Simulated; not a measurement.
Reactions of CH₆BClSi (`CB[SiH2]Cl`).

Computed with an electronic-structure code on PBE0-D4/def2-TZVP structures; ΔE is electronic, products minus reactants. CBS: MP2 limit from def2 TZ/QZ plus the TZ coupled-cluster correction, frozen cores. This one scheme is used for every species. For Ga outer-core shells are correlated without core-valence functions, which leaves a few kJ/mol of doubt a bond. Scalar relativity is left out up to krypton. One conformer a species, not always the lowest.

**Question.** Order these by ΔE at CCSD(T)/CBS, lowest first. (Estimate.)
A. `CB[SiH2]Cl` + `B1C=C1` → `CBC1=CB1` + `[SiH3]Cl`
B. `CB[SiH2]Cl` + `FCS` → `CBSCF` + `[SiH3]Cl`
C. `CB[SiH2]Cl` + `N#COCO` → `CBOCO` + `N#C[SiH2]Cl`
D. `CB[SiH2]Cl` + `[OH][GaH][CH2][SiH3]` → `CB[SiH2]O` + `[SiH3][CH2][GaH][Cl]`

**Answer.** C (-287.0 kJ/mol), B (-118.1 kJ/mol), A (-71.9 kJ/mol), D (-48.3 kJ/mol).

Largest T1 diagnostic: 0.014, for `N#COCO`.

Wall times of runs on species here: PBE0-D4/def2-TZVP vibrational analysis (10 runs), 13 s to 3 min each. They ran on 2 to 4 threads of various AMD EPYC, Arm Neoverse and Intel Xeon processors (where recorded). Some shared hosts; development build.
